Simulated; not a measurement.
Consider the formal exchange of groups at a Te–C bond: `[TeH]C1[O][AlH][SiH2]1` + `NCF` → `NC(F)[TeH]` + `C1[O][AlH][SiH2]1`.

Calculated with an electronic-structure code (gas phase, PBE0-D4/def2-TZVP geometries, no zero-point term in ΔE). CCSD(T)/CBS is the MP2 limit (def2-TZVPP, def2-QZVPP) plus CCSD(T) − MP2 in def2-TZVPP, frozen cores. Functionals use def2-TZVPP. B3LYP here is the variant with VWN-RPA as its local correlation; programs differ in this. def2 core potentials past Kr. For Te outer-core shells are correlated without core-valence functions, which leaves a few kJ/mol of doubt a bond. One conformer a species, not always the lowest.

`[TeH]C1[O][AlH][SiH2]1`:

```xyz
10

Te   -2.386   -0.850    0.522
C    -0.221   -0.788    0.501
O     0.323    0.009    1.544
Al    1.252    1.244    0.760
Si    0.519   -0.060   -1.129
H    -2.549    0.494   -0.440
H     0.047   -1.838    0.657
H     2.025    2.395    1.517
H     1.461   -1.004   -1.795
H    -0.473    0.397   -2.137
```

`NCF`:

Cartesian coordinates in Å:
```
N 0.393 0.765 0.242
C -0.114 -0.532 0.076
F -0.911 -0.685 -1.071
H 1.007 1.045 -0.510
H -0.333 1.456 0.365
H 0.705 -1.247 -0.026
H -0.748 -0.801 0.924
```

`NC(F)[TeH]`:

Z-matrix (Å, degrees):
```
C
F 1 1.373
Te 1 2.201 2 107.1
N 1 1.399 2 110.7 3 -123.8
H 1 1.089 2 108.0 3 115.5
H 3 1.657 1 94.3 2 44.8
H 4 1.009 1 115.8 2 80.2
H 4 1.007 1 114.5 2 -146.6
```

`C1[O][AlH][SiH2]1`:

Z-matrix (Å, degrees):
```
C
Al 1 2.531
Si 1 1.934 2 63.7
O 1 1.440 2 40.9 3 -180.0
H 1 1.095 2 124.9 3 -100.2
H 1 1.095 2 124.9 3 100.3
H 2 1.582 1 158.0 3 180.0
H 3 1.490 1 114.1 2 -117.7
H 3 1.490 1 114.1 2 117.7
```

| level | ΔE (kJ/mol) | difference from CCSD(T)/CBS |
| --- | --- | --- |
| PBE-D4 | 30.0 | -9.7 |
| PBE0-D4 | 32.7 | -7.0 |
| B3LYP-D4 | 33.1 | -6.6 |
| ωB97X-V | 32.2 | -7.5 |
| ωB97M-V | 32.3 | -7.4 |
| B2PLYP | 33.6 | -6.1 |
| r2SCAN | 28.3 | -11.4 |
| PBE0 | 29.2 | -10.5 |
| B3LYP | 26.9 | -12.8 |
| HF/def2-TZVPP | 32.9 | -6.8 |
| MP2/def2-TZVPP | 43.2 | 3.5 |
| CCSD(T)/def2-TZVPP | 38.1 | -1.6 |
| HF/def2-QZVPP | 33.1 | -6.6 |
| MP2/def2-QZVPP | 44.2 | 4.5 |
| SCS-MP2/def2-QZVPP | 41.5 | 1.8 |
| MP2/CBS(def2) | 44.8 | 5.1 |
| CCSD(T)/CBS | 39.7 | 0 |

Largest T1 diagnostic among the species: 0.016.

In def2-TZVPP, CCSD(T) changes the Hartree–Fock value by +5.3 kJ/mol (the triples alone add +1.2 kJ/mol) and MP2 changes it by +10.4 kJ/mol. The D4 term adds +6.2 kJ/mol with B3LYP and +3.5 kJ/mol with PBE0; it sums over pairs of atoms, weighted by their polarisabilities, and B3LYP, whose exchange is more repulsive, gets the larger term.

CCSD(T)/CBS has its own doubt, a few kJ/mol and more with outer-core shells, so smaller differences from it don't rank the levels.

Wall-clock times of runs on species here (7 to 10 atoms): PBE-D4/def2-TZVPP single point (4 runs), 1.1 to 3.6 s each on 2 to 4 threads; B3LYP-D4/def2-TZVPP single point (4 runs), 1.4 to 8 s each on 2 to 4 threads; wB97X-V/def2-TZVPP single point (4 runs), 3.1 to 13 s each on 2 to 4 threads; wB97M-V/def2-TZVPP single point (4 runs), 4.3 to 19 s each on 2 to 4 threads; PBE0-D4/def2-TZVP relaxation (4 runs), 8 to 71 s each on 2 to 4 threads; PBE0-D4/def2-TZVP vibrational analysis (3 runs), 32 to 83 s each on 2 threads. They ran on various AMD EPYC, Arm Neoverse and Intel Xeon processors. The hosts were shared with other jobs. The program was a development build.
